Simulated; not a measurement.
A made-up structure of C₂H₃Si₂ (charge -1), closed shell:

C1  (-1.365, -0.074, -0.324)
Si2  (-0.517, -1.155, 0.927)
C3  (0.888, 0.051, 1.088)
Si4  (0.253, 0.609, -0.458)
H5  (-2.169, -0.288, -1.016)
H6  (-0.804, -2.176, 1.871)
H7  (1.035, 0.923, -1.734)
(Å)

It is relaxed with PBE-D4/def2-SVPD and then PBE0-D4/def2-TZVPD. Atoms count as bonded within 1.22 times the sum of their covalent radii (H–H: 0.88 Å). The end point is not checked to be a true minimum.

Question: Does its bonding change? (Judge from chemistry; the calculation decides.)

Answer: By the calculation: No: no bond forms or breaks.

Where it ends: The first stage lowers the energy by 0.99 eV in 6 steps. It ends as C₂H₃Si₂ ([C]1[SiH]2[CH][SiH]12), total charge -1:
```xyz
7
angstrom
C -1.4087 -0.1042 -0.3246
Si -0.5037 -0.8967 1.0461
C 1.0688 -0.0423 1.0815
Si 0.3100 0.4929 -0.4488
H -2.1570 -0.4367 -1.0410
H -0.9335 -2.1653 1.7460
H 0.9450 1.0427 -1.7051
```

Labels in which every atom is bracketed show which atoms are joined, not bond orders.

For scale, one of the runs: PBE0-D4/def2-TZVPD relaxation, 187 basis functions, launched by `dft run in.yaml --threads 2 --pin off --events-out ev --progress --plain --max-ram 4352MiB`. Hardware: 2 CPU threads of an Arm Neoverse V1, shared host. Wall time about 43 s.
